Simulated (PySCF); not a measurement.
Species: ZrCp2Cl2, C₁₀H₁₀Cl₂Zr (singlet state).
Cartesian coordinates in Å at the PBE0-D3(BJ)/def2-SVP level; atoms count from 1:
```
atom  x, y, z in Å
Zr1    0.681   -0.035   -0.001
C2    -1.337    0.230    1.470
C3    -0.412    1.216    1.878
C4     0.702    0.556    2.463
C5     0.472   -0.830    2.396
C6    -0.778   -1.041    1.759
H7    -2.308    0.412    1.014
H8    -0.530    2.294    1.771
H9     1.595    1.042    2.852
H10    1.157   -1.609    2.725
H11   -1.238   -2.008    1.557
C12   -1.205   -0.610   -1.534
C13   -0.057   -1.184   -2.121
C14    0.805   -0.133   -2.521
C15    0.174    1.093   -2.210
C16   -1.059    0.806   -1.583
H17   -2.060   -1.154   -1.135
H18    0.152   -2.248   -2.214
H19    1.791   -0.251   -2.966
H20    0.590    2.084   -2.378
H21   -1.782    1.541   -1.232
Cl22   2.313    1.742   -0.007
Cl23   2.193   -1.923   -0.004
```

The calculation used PBE0-D3(BJ)/def2-SVP geometry optimisation, gas phase, def2 core potentials past Kr (PySCF).

Problem. Which atoms are bound to Zr1, and at what distances?

Solution. 12 atoms: Cl22 2.412 Å, Cl23 2.419 Å, C16 2.497 Å, C6 2.498 Å, C12 2.498 Å, C3 2.509 Å, C2 2.511 Å, C13 2.522 Å, C14 2.525 Å, C15 2.531 Å, C4 2.534 Å, C5 2.535 Å. The nearest atom not counted as bound is H11, at 3.16 Å (others tie with it).

Problem. List the angles at Zr1, the widest 15.

Solution. 
```tsv
angle	degrees	distance of the outer atoms (Å)
C4–Zr1–C14	168.3	5.03
C5–Zr1–C15	161.6	5.00
C5–Zr1–C14	159.3	4.98
C4–Zr1–C13	157.8	4.96
C3–Zr1–C14	142.1	4.76
C4–Zr1–C15	138.3	4.73
C3–Zr1–C13	136.8	4.68
C6–Zr1–C14	135.7	4.65
C16–Zr1–Cl23	134.2	4.53
C6–Zr1–Cl22	133.9	4.52
C12–Zr1–Cl22	132.8	4.50
C6–Zr1–C15	132.6	4.61
C3–Zr1–Cl23	131.5	4.49
C4–Zr1–C12	131.1	4.58
C5–Zr1–C16	130.4	4.57
```

Problem. Describe the arrangement about Zr1 in numbers.

Solution. Angles from 32.2° to 168.3°. Some of the bound atoms are bonded to each other. The Zr–C distances aren't all alike: 2.497 to 2.535 Å.

Problem. What are the other bond lengths?

Solution. C2–C3 and 4 like bonds 1.411 Å; C2–C6 and 4 like bonds 1.420 Å. (A selection.)

Problem. Give some angles away from the centre.

Solution. Zr1–C2–C3 73.6°, C3–C2–C6 108.0°, Zr1–C3–C4 74.6°, Zr1–C5–C6 72.2°.

Problem. What are the rotational constants (commonest isotopes, rigid rotor)?

Solution. A = 692.6, B = 569.5, C = 549.1 MHz: an asymmetric top.

Point group: near Cs, missed by 0.40 Å at most; the miss may be what the optimiser left on a soft mode. Charge 0, singlet. Whether it is a minimum is left open (no frequencies).

Run time: the PBE0-D3(BJ)/def2-SVP geometry optimisation behind this (23 atoms in its input) took 16 min of wall time on one thread of Arm Neoverse V1, with a peak memory of 1.8 GiB. The host was shared with other jobs, which can slow a run.
